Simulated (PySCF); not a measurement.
# Electron correlation in Cf⁸⁵⁺ (californium, charge +85)

[Ne] 3s2 3p1, 2P determinant. All numbers are calculated (PySCF 2.14, the spin-free X2C one-electron Hamiltonian (Gaussian nucleus), in an even-tempered Gaussian basis (16 s from 32 bohr⁻², ratio 2.5; 13 p from 41 bohr⁻², ratio 2.5; 4 d from 150 bohr⁻², ratio 2.7; 4 f from 230 bohr⁻², ratio 2.7)). Frozen: 1s2; 11 electrons correlated; the 18 highest virtual orbitals of each spin left out.

```
  level  correlation energy (mhartree)
   CCSD                        -548.10
    (T)                          -0.16
CCSD(T)                        -548.26
```

Diagnostics: T1 = 0.00010, D1 = 0.0004, largest double amplitude 0.015.

Spin-orbit coupling, absent here, splits the open shell strongly.

Cost of the coupled-cluster step: roughly 24 core-seconds, for 11 correlated electrons.

At this charge the one-electron X2C treatment keeps the bare 1/r₁₂, with no two-electron picture change or Breit term. The effect here is smaller than on the frozen 1s shell; and a scalar Hamiltonian misses the large spin-orbit splitting of the p shells, which matters for ns² → np² pairs.
